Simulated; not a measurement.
Reactions of `[SiH3][SiH]1[SiH2]S1`.

Computed with an electronic-structure code on PBE0-D4/def2-TZVP structures; ΔE is electronic, products minus reactants. CCSD(T)/CBS is the MP2 limit (def2-TZVPP, def2-QZVPP) plus CCSD(T) − MP2 in def2-TZVPP, frozen cores. This one scheme is used for every species. DFT in def2-TZVPP. def2 core potentials past Kr. For Br, In, Sn outer-core shells are correlated without core-valence functions, which leaves a few kJ/mol of doubt a bond. Scalar relativity is left out up to krypton. Each species was taken in one conformer, which may not be the lowest. Close contacts that the SMILES don't draw, and that count in the energies: Br···B 2.28 Å in `BC(C)Br`.

```csv
reaction,CCSD(T)/CBS(def2) (kcal/mol)
`[SiH3][SiH]1[SiH2]S1` + `[NH2][SnH2][OH]` → `[OH][SnH2][NH][SiH3]` + `[SiH2]1[SiH2]S1`,?
`[SiH3][SiH]1[SiH2]S1` + `OBOCF` → `FCOBO[SiH3]` + `[SiH2]1[SiH2]S1`,?
`[SiH3][SiH]1[SiH2]S1` + `CNC` → `CN(C)[SiH3]` + `[SiH2]1[SiH2]S1`,?
`[SiH3][SiH]1[SiH2]S1` + CH₄ → `C[SiH]1[SiH2]S1` + SiH₄,3.3
`[SiH3][SiH]1[SiH2]S1` + `[OH][InH][Br]` → `[SiH3][O][InH][Br]` + `[SiH2]1[SiH2]S1`,-22.8
`[SiH3][SiH]1[SiH2]S1` + `BC(C)Br` → `BC([SiH3])Br` + `C[SiH]1[SiH2]S1`,-3.5
`[SiH3][SiH]1[SiH2]S1` + `N[SiH2][SiH2]Cl` → `Cl[SiH]1[SiH2]S1` + `N[SiH2][SiH2][SiH3]`,1.2
`[SiH3][SiH]1[SiH2]S1` + `C=CCCC` → `C[SiH]1[SiH2]S1` + `C=CCC[SiH3]`,-5.5
`[SiH3][SiH]1[SiH2]S1` + `CS[SiH2][AlH][NH2]` → `[NH2][AlH][SiH]1[SiH2]S1` + `CS[SiH2][SiH3]`,-3.5
`[SiH3][SiH]1[SiH2]S1` + `C[O][In]([F])[SH]` → `[F][In]([SH])[O][SiH3]` + `C[SiH]1[SiH2]S1`,-47.3
```

(1) Fill in the missing values. (Estimate.)

Largest T1 diagnostic: 0.016, for `C[O][In]([F])[SH]`.

Answers

(1) The calculation gave: `[SiH3][SiH]1[SiH2]S1` + `[NH2][SnH2][OH]` → `[OH][SnH2][NH][SiH3]` + `[SiH2]1[SiH2]S1`: -12.5 kcal/mol; `[SiH3][SiH]1[SiH2]S1` + `OBOCF` → `FCOBO[SiH3]` + `[SiH2]1[SiH2]S1`: -17.4 kcal/mol; `[SiH3][SiH]1[SiH2]S1` + `CNC` → `CN(C)[SiH3]` + `[SiH2]1[SiH2]S1`: -7.3 kcal/mol.

Wall-clock times of runs on species here (5 to 15 atoms): PBE0-D4/def2-TZVPP single point (25 runs), 0.25 to 15 s each on 2 to 4 threads; CCSD(T)/def2-TZVPP single point (25 runs), 0.55 s to 14 min each on 2 to 4 threads, plus one NVIDIA H100 GPU for one of the runs. They ran on various Arm Neoverse and Intel Xeon processors (where recorded). Some hosts and some GPUs were shared, so the times are rough. The program was a development build.
